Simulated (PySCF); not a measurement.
**Diatomics of Te with the halogens**

PBE0 with double-zeta basis sets in PySCF, for the lowest determinant that a PBE0 search found; no spin–orbit coupling. De refers to high-spin ground-configuration atoms. A positive dipole means M(−)Te(+).

| M | basis | state (unpaired electrons) | Re (Å) | ωe (cm⁻¹) | De (eV) | μ (D) |
| --- | --- | --- | --- | --- | --- | --- |
| F | def2-SVP | doublet (π ↑) | 1.938 | 637 | 3.22 | 2.35 |
| Cl | def2-SVP | doublet (π ↑) | 2.353 | 388 | 2.63 | 1.70 |
| I | cc-pVDZ-PP | doublet (π ↑) | 2.674 | 219 | 2.09 | 0.51 |
| At | def2-SVP | doublet (π ↑) | 2.762 | 189 | 1.95 | -0.12 |

The shortest bond is that of TeF (1.938 Å), the longest that of TeAt (2.762 Å).

The rows differ in basis set, which adds steps of its own.

Down a group the atoms grow and get heavier, so bonds lengthen and wavenumbers fall; this series shows no clear exception.

These are scalar-relativistic numbers at best; spin–orbit coupling would shift them, the dissociation energy most. States were picked by a PBE0 search and need not be the measured ground states.
